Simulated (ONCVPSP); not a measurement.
**Building the ONCV potential for Th (PBEsol, scalar-relativistic).**

ONCVPSP 4.0.1 was run on this input:

```
# ATOM AND REFERENCE CONFIGURATION
# atsym  z   nc   nv     iexc    psfile
  Th 90.00   13    4  -116133      upf
#
#   n    l    f
    1    0    2.00
    2    0    2.00
    2    1    6.00
    3    0    2.00
    3    1    6.00
    3    2   10.00
    4    0    2.00
    4    1    6.00
    4    2   10.00
    4    3   14.00
    5    0    2.00
    5    1    6.00
    5    2   10.00
    6    0    2.00
    6    1    6.00
    6    2    2.00
    7    0    2.00
#
# PSEUDOPOTENTIAL AND OPTIMIZATION
# lmax
    3
#
#   l,   rc,      ep,       ncon, nbas, qcut
    0    2.65    0.00    4    8    3.50
    1    2.40    0.00    4    7    5.30
    2    3.95    0.00    4    9    4.10
    3    3.55    0.03    3    6    3.40
#
# LOCAL POTENTIAL
# lloc, lpopt,  rc(5),   dvloc0
    4    5    2.30    0.00
#
# VANDERBILT-KLEINMAN-BYLANDER PROJECTORs
# l, nproj, debl
    0    2    1.10
    1    3    1.40
    2    1    0.40
    3    2    3.60
#
# MODEL CORE CHARGE
# icmod, fcfact, rcfact
    3    3.75    1.70
#
# LOG DERIVATIVE ANALYSIS
# epsh1, epsh2, depsh
   -3.00    5.00    0.02
#
# OUTPUT GRID
# rlmax, drl
    6.00    0.01
#
# TEST CONFIGURATIONS
# ncnf
    4
# nvcnf
#   n    l    f
    4
    6    0    2.00
    6    1    6.00
    6    2    2.00
    7    0    1.00
#
    4
    6    0    2.00
    6    1    6.00
    6    2    2.00
    7    0    0.00
#
    4
    6    0    2.00
    6    1    6.00
    6    2    1.00
    7    0    0.00
#
    5
    6    0    2.00
    6    1    6.00
    6    2    2.00
    7    0    0.00
    5    3    1.00
#
```

Command:

```bash
oncvpsp.x < Th.dat > Th.out
```

Output (shortened: citation, most of the input echo, consistency checks and plot data are left out):

```
ONCVPSP  (Optimized Norm-Conservinng Vanderbilt PSeudopotential)
scalar-relativistic version 4.0.1

#   n    l    f        energy (Ha)
    1    0    2.00    -4.0434546E+03
    2    0    2.00    -7.4979952E+02
    2    1    6.00    -6.2721707E+02
    3    0    2.00    -1.8791723E+02
    3    1    6.00    -1.5371177E+02
    3    2   10.00    -1.2310572E+02
    4    0    2.00    -4.7233401E+01
    4    1    6.00    -3.6055056E+01
    4    2   10.00    -2.4490748E+01
    4    3   14.00    -1.2106444E+01
    5    0    2.00    -1.0408628E+01
    5    1    6.00    -7.0003985E+00
    5    2   10.00    -3.3393878E+00
    6    0    2.00    -1.6888519E+00
    6    1    6.00    -8.5806932E-01
    6    2    2.00    -1.1402577E-01
    7    0    2.00    -1.6345139E-01

Reference configufation results
  iterations    23
  all-electron total energy (Ha)   -2.64410482D+04

Begin loop to  construct optimized pseudo wave functions
and semi-local pseudopoentials for all angular momenta

Calculating optimized projector #   1

 for l=   0

    Fraction of norm inside rc  0.976236
    Optimizing pswf for qcut=   3.50 a_B^-1,  ecut=   6.14 Ha
    Residual kinetic energy error=  1.91D-04 Ha

    Energy error per electron        Cutoff
         Ha          eV             Ha
         0.01000     0.27211        2.05
         0.00100     0.02721        4.56
         0.00010     0.00272       10.02
         0.00001     0.00027       25.27

Calculating optimized projector #   2

 for l=   0

    Fraction of norm inside rc  0.121723
    Optimizing pswf for qcut=   3.50 a_B^-1,  ecut=   6.14 Ha
    Residual kinetic energy error=  4.52D-04 Ha

    Energy error per electron        Cutoff
         Ha          eV             Ha
         0.01000     0.27211        1.95
         0.00100     0.02721        5.20
         0.00010     0.00272       13.59
         0.00001     0.00027       31.54

   Wellstate for l =  1  n =  8
     eigenvalue =   0.5419
     asymptotic potential =   1.0419
     half-point radius =  7.0220

   Wellstate for l =  1  n =  8
     eigenvalue =   1.9419
     asymptotic potential =   2.4419
     half-point radius =  3.8786

Calculating optimized projector #   1

 for l=   1

    Fraction of norm inside rc  0.819461
    Optimizing pswf for qcut=   5.30 a_B^-1,  ecut=  14.03 Ha
    Residual kinetic energy error=  7.68D-06 Ha

    Energy error per electron        Cutoff
         Ha          eV             Ha
         0.01000     0.27211        6.81
         0.00100     0.02721       10.10
         0.00010     0.00272       12.04
         0.00001     0.00027       14.46

Calculating optimized projector #   2

 for l=   1

    Fraction of norm inside rc  0.071246
    Optimizing pswf for qcut=   5.30 a_B^-1,  ecut=  14.03 Ha
    Residual kinetic energy error=  1.55D-05 Ha

    Energy error per electron        Cutoff
         Ha          eV             Ha
         0.01000     0.27211        4.23
         0.00100     0.02721        9.89
         0.00010     0.00272       12.37
         0.00001     0.00027       14.91

Calculating optimized projector #   3

 for l=   1

    Fraction of norm inside rc  0.186947
    Optimizing pswf for qcut=   5.30 a_B^-1,  ecut=  14.03 Ha
    Residual kinetic energy error=  3.11D-04 Ha

    Energy error per electron        Cutoff
         Ha          eV             Ha
         0.01000     0.27211        9.16
         0.00100     0.02721       12.63
         0.00010     0.00272       17.56
         0.00001     0.00027       29.21

Calculating optimized projector #   1

 for l=   2

    Fraction of norm inside rc  0.776754
    Optimizing pswf for qcut=   4.10 a_B^-1,  ecut=   8.41 Ha
    Residual kinetic energy error=  1.08D-08 Ha

    Energy error per electron        Cutoff
         Ha          eV             Ha
         0.01000     0.27211        3.23
         0.00100     0.02721        4.50
         0.00010     0.00272        5.53
         0.00001     0.00027        6.41

WARNING wellstate: localized bound state found for n= 5 l= 3
WARNING this state with energy -0.14106523
WARNING will be used for the first projector

   Wellstate for l =  3  n = 10
     eigenvalue =   3.4589
     asymptotic potential =   3.9589
     half-point radius =  6.2875

Calculating optimized projector #   1

 for l=   3

    Fraction of norm inside rc  0.971874
    Optimizing pswf for qcut=   3.40 a_B^-1,  ecut=   5.79 Ha
    Residual kinetic energy error=  7.63D-03 Ha

    Energy error per electron        Cutoff
         Ha          eV             Ha
         0.01000     0.27211        5.73
         0.00100     0.02721       13.39
         0.00010     0.00272       28.57
         0.00001     0.00027       63.54

Calculating optimized projector #   2

 for l=   3

    Fraction of norm inside rc  0.195327
    Optimizing pswf for qcut=   3.40 a_B^-1,  ecut=   5.79 Ha
    Residual kinetic energy error=  5.16D-03 Ha

    Energy error per electron        Cutoff
         Ha          eV             Ha
         0.01000     0.27211        5.66
         0.00100     0.02721       15.82
         0.00010     0.00272       26.39
         0.00001     0.00027       56.46

Construct Vanderbilt / Kleinmman-Bylander projectors

B matrix Hermiticity error, ll=   0
   1   2    1.4436E-04

  Orthonormal projector coefficients  3.3076E+00  7.3818E-01

B matrix Hermiticity error, ll=   1
   1   2   -1.1339E-04
   1   3   -3.2105E-04
   2   3   -8.0503E-05

  Orthonormal projector coefficients  5.3441E+00  1.0791E+00  1.9464E-01

B matrix Hermiticity error, ll=   3
   1   2    3.1057E-04

  Orthonormal projector coefficients  1.4040E+00 -1.3177E+00

Model core correction analysis
  based on d2Exc/dn_idn_j

d2excae - all-electron derivatives

   -2.358063D-02   -1.899571D-02   -5.734165D-03   -1.721176D-03
   -1.899573D-02   -2.029395D-02   -1.033131D-02   -3.273859D-03
   -5.734179D-03   -1.033125D-02   -1.567637D-02   -1.415665D-02
   -1.721169D-03   -3.273592D-03   -1.415363D-02   -2.046409D-02

d2excps - pseudofunction derivatives with no core correction

   -4.235913D-02   -2.367743D-02   -6.962827D-03   -3.935373D-03
   -2.367846D-02   -2.384886D-02   -1.127968D-02   -3.712260D-03
   -6.963059D-03   -1.127967D-02   -1.568669D-02   -1.424357D-02
   -3.936658D-03   -3.712015D-03   -1.424055D-02   -2.068885D-02

rms 2nd derivative error    5.149004E-03

rmatch, rhocmatch    1.3581    2.7627

Teter function model core charge with specified parameters

d2excps - pseudofunction derivatives with core correction

   -2.100028D-02   -1.407309D-02   -4.790218D-03   -2.039382D-03
   -1.407308D-02   -1.602368D-02   -8.847651D-03   -3.145863D-03
   -4.790152D-03   -8.847449D-03   -1.459610D-02   -1.413692D-02
   -2.039356D-03   -3.145598D-03   -1.413402D-02   -2.056409D-02

rms 2nd derivative error    2.249391E-03

Pseudoatom total energy  -36.621203

Diagnostic tests using Vanderbilt-Kleinman-Bylander pseudopotentials
  1 or more projectors used as specified by nproj input data

   l    rcore       rmatch      e in        delta e   norm test  slope test

   0   2.6540760   2.7346595  -1.6888519   0.0000008   1.0001244   1.0001148
   0   2.6540760   2.7346595  -0.1634514   0.0000008   1.0000249   1.0000205

   1   2.4118242   2.4850525  -0.8580693  -0.0000008   1.0000952   1.0001027
   1   2.4118242   2.4850525   0.5419307   0.0000101   1.0002358   1.0002358
   1   2.4118242   2.4850525   1.9419307   0.0000388   1.0002425   1.0002425

   2   3.9625801   4.0828926  -0.1140258  -0.0000001   0.9999995   1.0000020

   3   3.5580693   3.6661000  -0.1410652  -0.0000535   0.9987264   0.9986084
run_diag: lschvkbbe ERROR   2   7   3  60  3.45893478E+00  3.85482825E+00
   3   3.5580693   3.6661000   3.4589348   0.3958935   0.1136423   1.6521451

 Testing for bound ghosts
   n   l    E NL Schr. Eq   E Basis Diag.   E Cutoff

   1   0       -1.688851       -1.688850     37.69
   2   0       -0.163451       -0.156376     37.69

   2   1       -0.858070       -0.858064     52.18

   3   2       -0.114026       -0.113968     21.97

   4   3       -0.141119       -0.140714     17.19

 Testing for highly-localized positive-energy ghosts
       l    <radius>/rc     E Basis Diag.   E Cutoff

Test configuration 0

   n   l     f        eae           eps        diff
   1   0  2.0000-4043.45462757
   2   0  2.0000 -749.79951678
   2   1  6.0000 -627.21707231
   3   0  2.0000 -187.91722871
   3   1  6.0000 -153.71177180
   3   2 10.0000 -123.10571625
   4   0  2.0000  -47.23340115
   4   1  6.0000  -36.05505643
   4   2 10.0000  -24.49074794
   4   3 14.0000  -12.10644432
   5   0  2.0000  -10.40862770
   5   1  6.0000   -7.00039851
   5   2 10.0000   -3.33938779
   6   0  2.0000   -1.68885195   -1.68885110    8.49D-07
   6   1  6.0000   -0.85806932   -0.85807014   -8.17D-07
   6   2  2.0000   -0.11402577   -0.11402589   -1.26D-07
   7   0  2.0000   -0.16345139   -0.16345055    8.35D-07

    Total energies and differences
      AE_ref= -2.64410482D+04  AE_tst= -2.64410482D+04  dif=  0.00D+00
      PS_ref= -3.66212031D+01  PS_tst= -3.66212031D+01  dif=  7.11D-15
      PSP excitation error= -7.11D-15

Test configuration 1

   n   l     f        eae           eps        diff
   1   0  2.0000-4043.67835733
   2   0  2.0000 -750.02241200
   2   1  6.0000 -627.43996843
   3   0  2.0000 -188.14020555
   3   1  6.0000 -153.93474940
   3   2 10.0000 -123.32863621
   4   0  2.0000  -47.45640830
   4   1  6.0000  -36.27804975
   4   2 10.0000  -24.71371584
   4   3 14.0000  -12.32941610
   5   0  2.0000  -10.63139687
   5   1  6.0000   -7.22305271
   5   2 10.0000   -3.56173409
   6   0  2.0000   -1.91049961   -1.91234950   -1.85D-03
   6   1  6.0000   -1.07912492   -1.07888265    2.42D-04
   6   2  2.0000   -0.31908940   -0.31871216    3.77D-04
   7   0  1.0000   -0.34929832   -0.34957966   -2.81D-04

    Total energies and differences
      AE_ref= -2.64410482D+04  AE_tst= -2.64407935D+04  dif=  2.55D-01
      PS_ref= -3.66212031D+01  PS_tst= -3.63663083D+01  dif=  2.55D-01
      PSP excitation error= -1.95D-04

Test configuration 2

   n   l     f        eae           eps        diff
   1   0  2.0000-4043.93598506
   2   0  2.0000 -750.27895290
   2   1  6.0000 -627.69650509
   3   0  2.0000 -188.39678286
   3   1  6.0000 -154.19132394
   3   2 10.0000 -123.58514972
   4   0  2.0000  -47.71292640
   4   1  6.0000  -36.53453403
   4   2 10.0000  -24.97015760
   4   3 14.0000  -12.58585816
   5   0  2.0000  -10.88731499
   5   1  6.0000   -7.47872304
   5   2 10.0000   -3.81683841
   6   0  2.0000   -2.16371921   -2.16864230   -4.92D-03
   6   1  6.0000   -1.33001293   -1.32980367    2.09D-04
   6   2  2.0000   -0.54745499   -0.54707538    3.80D-04

    Total energies and differences
      AE_ref= -2.64410482D+04  AE_tst= -2.64403451D+04  dif=  7.03D-01
      PS_ref= -3.66212031D+01  PS_tst= -3.59169525D+01  dif=  7.04D-01
      PSP excitation error= -1.08D-03

Test configuration 3

   n   l     f        eae           eps        diff
   1   0  2.0000-4044.29274873
   2   0  2.0000 -750.63746680
   2   1  6.0000 -628.05497258
   3   0  2.0000 -188.75445440
   3   1  6.0000 -154.54895962
   3   2 10.0000 -123.94303685
   4   0  2.0000  -48.06961302
   4   1  6.0000  -36.89110331
   4   2 10.0000  -25.32669211
   4   3 14.0000  -12.94233770
   5   0  2.0000  -11.24178564
   5   1  6.0000   -7.83251484
   5   2 10.0000   -4.16963741
   6   0  2.0000   -2.50873230   -2.51329313   -4.56D-03
   6   1  6.0000   -1.66353050   -1.66463484   -1.10D-03
   6   2  1.0000   -0.83996406   -0.84219386   -2.23D-03

    Total energies and differences
      AE_ref= -2.64410482D+04  AE_tst= -2.64396538D+04  dif=  1.39D+00
      PS_ref= -3.66212031D+01  PS_tst= -3.52249494D+01  dif=  1.40D+00
      PSP excitation error= -1.78D-03

Test configuration 4

   n   l     f        eae           eps        diff
   1   0  2.0000-4043.48389570
   2   0  2.0000 -749.81779708
   2   1  6.0000 -627.23614575
   3   0  2.0000 -187.92394713
   3   1  6.0000 -153.71856303
   3   2 10.0000 -123.11304021
   4   0  2.0000  -47.24241019
   4   1  6.0000  -36.06447926
   4   2 10.0000  -24.50017300
   4   3 14.0000  -12.11464781
   5   0  2.0000  -10.42027389
   5   1  6.0000   -7.01559997
   5   2 10.0000   -3.36349169
   6   0  2.0000   -1.76486344   -1.81352752   -4.87D-02
   6   1  6.0000   -0.96195055   -0.98634356   -2.44D-02
   6   2  2.0000   -0.25536933   -0.25676855   -1.40D-03
   5   3  1.0000   -0.21849749   -0.27896132   -6.05D-02

    Total energies and differences
      AE_ref= -2.64410482D+04  AE_tst= -2.64407548D+04  dif=  2.93D-01
      PS_ref= -3.66212031D+01  PS_tst= -3.63585818D+01  dif=  2.63D-01
      PSP excitation error=  3.09D-02
```

The run took about 8.2 s on one core of a shared server CPU.
